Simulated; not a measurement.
Species: the francium ion Fr28+. Configuration: [Kr] 4d10 4f13.

Method: Dirac Kohn-Sham, PBE, spin-unpolarised, spherical densities, finite nucleus; open shells fill j = l - 1/2 first; Fermi nuclear charge, rms radius 5.6951 fm; computed with a radial shooting solver on a logarithmic mesh with Libxc functionals.

Energy parts (hartree):
total: -23965.5928
kinetic: 28574.0211
electron-nucleus: -59404.5339
Hartree: 7267.4128
exchange-correlation: -402.4928

Orbitals (lengths in bohr, moments of r in powers of bohr; <r^-3> diverges for s and p1/2; r(max) is where P^2 peaks):
| orbital | occ. | eigenvalue (hartree) | <r^-3> | r(max) |
|---|---|---|---|---|
| 1s1/2 | 2 | -3745.596 | - | 0.008954 |
| 2s1/2 | 2 | -708.7169 | - | 0.05276 |
| 2p1/2 | 2 | -683.7946 | - | 0.03814 |
| 2p3/2 | 4 | -576.7979 | 28900 | 0.04644 |
| 3s1/2 | 2 | -196.3702 | - | 0.1485 |
| 3p1/2 | 2 | -184.9694 | - | 0.1378 |
| 3p3/2 | 4 | -160.6098 | 7024 | 0.1544 |
| 3d3/2 | 4 | -142.0550 | 1243 | 0.1192 |
| 3d5/2 | 6 | -136.9654 | 986.6 | 0.1237 |
| 4s1/2 | 2 | -68.33293 | - | 0.3303 |
| 4p1/2 | 2 | -63.24546 | - | 0.3265 |
| 4p3/2 | 4 | -56.88796 | 1858 | 0.3585 |
| 4d3/2 | 4 | -48.62601 | 308.1 | 0.3464 |
| 4d5/2 | 6 | -47.41230 | 239.4 | 0.3556 |
| 4f5/2 | 6 | -36.62732 | 58.67 | 0.3038 |
| 4f7/2 | 7 | -36.31220 | 55.46 | 0.3077 |

The highest occupied level is 4f7/2 at -988.11 eV. The density falls to 0.001 e/bohr^3 at r = 1.21 bohr.

Time and hardware: the run behind this needed 0.12 s (wall time) on one thread (processor not recorded).
